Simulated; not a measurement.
Ionisation ladder of astatine, from At XLV to At LXVI. Each ion is in the ground configuration listed by NIST, and IE = E(next ion) - E(this ion). All-electron calculation, non-relativistic Kohn-Sham, PBE, spin-polarised, spherical densities, point nucleus; open shells are filled with parallel spins first (spin-orbit coupling, left out, can overturn this in heavy ions); relativity is left out, which matters for an element this heavy. Program: a radial shooting solver on a logarithmic mesh with Libxc functionals.

species        configuration  E (hartree)  IE, Delta-SCF (eV)  IE, NIST (eV)       kind  error (eV)
At XLV              [Kr] 4d5  -19996.3996              2286.9           2266     theory       +20.9
At XLVI             [Kr] 4d4  -19912.3582              2351.5           2373     theory       -21.5
At XLVII            [Kr] 4d3  -19825.9430              2416.4           2439     theory       -22.6
At XLVIII           [Kr] 4d2  -19737.1408              2481.7           2510     theory       -28.3
At XLIX             [Kr] 4d1  -19645.9406              2547.2           2576     theory       -28.8
At L                    [Kr]  -19552.3341              2798.1           2841     theory       -42.9
At LI      [Ar] 3d10 4s2 4p5  -19449.5058              2860.4           2905     theory       -44.6
At LII     [Ar] 3d10 4s2 4p4  -19344.3878              2922.0           2977     theory       -55.0
At LIII    [Ar] 3d10 4s2 4p3  -19237.0063              3001.9           3042     theory       -40.1
At LIV     [Ar] 3d10 4s2 4p2  -19126.6881              3065.5           3312     theory      -246.5
At LV      [Ar] 3d10 4s2 4p1  -19014.0338              3128.3           3388     theory      -259.7
At LVI         [Ar] 3d10 4s2  -18899.0718              3292.8           3573     theory      -280.2
At LVII        [Ar] 3d10 4s1  -18778.0653              3361.5           3649  semi-emp.      -287.5
At LVIII           [Ar] 3d10  -18654.5310              6000.3           5976     theory       +24.3
At LIX              [Ar] 3d9  -18434.0246              6150.1           6122     theory       +28.1
At LX               [Ar] 3d8  -18208.0116              6300.8           6279     theory       +21.8
At LXI              [Ar] 3d7  -17976.4621              6452.1           6445     theory        +7.1
At LXII             [Ar] 3d6  -17739.3528              6603.7           6604     theory        -0.3
At LXIII            [Ar] 3d5  -17496.6699              6800.4           6759     theory       +41.4
At LXIV             [Ar] 3d4  -17246.7580              6957.9           7068     theory      -110.1
At LXV              [Ar] 3d3  -16991.0589              7116.2           7230     theory      -113.8
At LXVI             [Ar] 3d2  -16729.5442              7275.0           7410     theory      -135.0

Reference values: NIST Atomic Spectra Database (exp. = measured, semi-emp. = semi-empirical, theory = theoretical value adopted there). The ionisation energy per charge of the ion left behind rises most, in proportion, at At LVIII ([Ar] 3d10), from 58.974 to 103.45 eV. Relativity is left out here, which matters for elements this heavy. Open shells are spherical and high-spin; term and fine-structure splittings are not resolved.

Cost: 23 timed runs behind this took 0.13 to 0.2 s of wall time each (median 0.17 s), on one thread (processor not recorded).
